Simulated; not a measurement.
A single point on C$_{2}$H$_{6}$AsN, SMILES `C1C[AsH]N1`.

```yaml
crystal:
  periodic: [false, false, false]
  atoms:
    - {symbol: C, position_ang: [-0.757307, -0.324133, -0.134529]}
    - {symbol: C, position_ang: [0.338316, -0.251339, 0.938488]}
    - {symbol: As, position_ang: [1.424809, 0.805238, -0.351362]}
    - {symbol: N, position_ang: [-0.047386, 0.140913, -1.345702]}
    - {symbol: H, position_ang: [-1.215274, -1.310830, -0.258149]}
    - {symbol: H, position_ang: [-1.562342, 0.383595, 0.091718]}
    - {symbol: H, position_ang: [0.071420, 0.209409, 1.888471]}
    - {symbol: H, position_ang: [0.826741, -1.210243, 1.120790]}
    - {symbol: H, position_ang: [0.748099, 2.141201, -0.024737]}
    - {symbol: H, position_ang: [0.256126, -0.635113, -1.922188]}
basis:
  gaussian: {orbitals: def2-TZVPP}
hamiltonian: {xc: pbe}
correlation: {method: rpa}
```

```sh
$ dft run in.yaml --threads 4 --pin off --events-out ev --progress --plain
```

Shortened log:

```
Functional definition: PBE
1355 factors; integrals over basis functions are off by at most 9.8e-4 eV
mean field evaluation 1: about -64472.8753 eV, gradient 8.7e1 eV
mean field evaluation 2: about -64472.8674 eV, gradient 8.7e1 eV
mean field evaluation 4: about -64486.1961 eV, gradient 3.6e1 eV
mean field evaluation 8: about -64489.7455 eV, gradient 5.2e-1 eV
mean field evaluation 16: about -64489.7458 eV, gradient 9.8e-4 eV
mean field -64489.74578263 eV, -2369.9544447921 hartree, gradient 2.1e-6 eV, S^2 0.000000; 0 other end points of the search recorded, 0 dependent functions left out
12 core orbitals not correlated: weight in the atoms' cores, before any rotation towards them, 1.000 or more for the frozen orbitals, at most 0.000 for the correlated occupied ones
reference -64432.00000815 eV, -2367.8323267213 hartree; 17, 17 occupied and 196, 196 virtual orbitals, 1355 factors
Total energy: -64467.84841121 eV, -2369.1497312350 hartree
```

Hardware: 4 threads of a server CPU on a shared host. Wall time 3.7 s, peak host memory 0.54 GiB.
